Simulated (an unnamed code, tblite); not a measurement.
Forces on (H2Al-mu-Me)2 (C₂H₁₀Al₂) at its PBE-D4/def2-SVP geometry. Charge 0, multiplicity 1.

The xTB rows come from tblite.

GFN1-xTB (tblite), largest force 0.70 eV/Å:

```xyz
14
positions Å, forces eV/Å
Al   -0.174   -1.193    0.486   -0.069   -0.477    0.194
H    -1.605   -1.560    1.092    0.553    0.002   -0.191
H     1.058   -2.209    0.444   -0.513    0.268    0.081
C    -0.639   -0.519   -1.501    0.070   -0.274   -0.641
Al    0.177    1.192   -0.487    0.071    0.476   -0.195
H    -1.050    2.214   -0.449    0.513   -0.270   -0.080
H     1.611    1.552   -1.092   -0.552    0.000    0.190
C     0.636    0.520    1.502   -0.073    0.272    0.640
H    -0.177   -0.013   -2.381   -0.354   -0.106    0.077
H    -0.414   -1.585   -1.737   -0.304    0.214   -0.054
H    -1.736   -0.386   -1.578    0.286   -0.131   -0.218
H     0.174    0.011    2.380    0.353    0.108   -0.076
H     0.405    1.585    1.739    0.307   -0.213    0.055
H     1.733    0.392    1.583   -0.288    0.131    0.218
```

GFN2-xTB (tblite), largest force 0.49 eV/Å:

```
Al -0.032 -0.227 0.093
H 0.442 -0.064 -0.132
H -0.429 0.154 0.095
C 0.348 -0.177 -0.300
Al 0.034 0.227 -0.094
H 0.429 -0.156 -0.094
H -0.442 0.066 0.131
C -0.350 0.173 0.300
H -0.312 0.029 0.075
H -0.298 0.111 0.041
H 0.224 -0.080 -0.117
H 0.311 -0.028 -0.074
H 0.300 -0.109 -0.041
H -0.224 0.081 0.117
```

PBE0-D4/def2-TZVP (unnamed code), largest force 0.55 eV/Å:

```
Al 0.009 0.069 -0.027
H 0.167 0.039 -0.064
H -0.146 0.111 0.003
C -0.178 -0.110 -0.332
Al -0.011 -0.068 0.027
H 0.145 -0.112 -0.003
H -0.167 -0.038 0.064
C 0.177 0.109 0.333
H -0.183 -0.203 0.394
H -0.083 0.456 0.125
H 0.545 -0.060 0.052
H 0.183 0.204 -0.394
H 0.087 -0.455 -0.125
H -0.545 0.058 -0.053
```

Wall times with 14 atoms in the input: PBE0-D4/def2-TZVP single point in the unnamed code, 7 s on 4 threads, on Intel Xeon at 2.5 GHz. Each time covers all that its run computed. The hosts were shared, so the times are rough. The unnamed code was a development build.
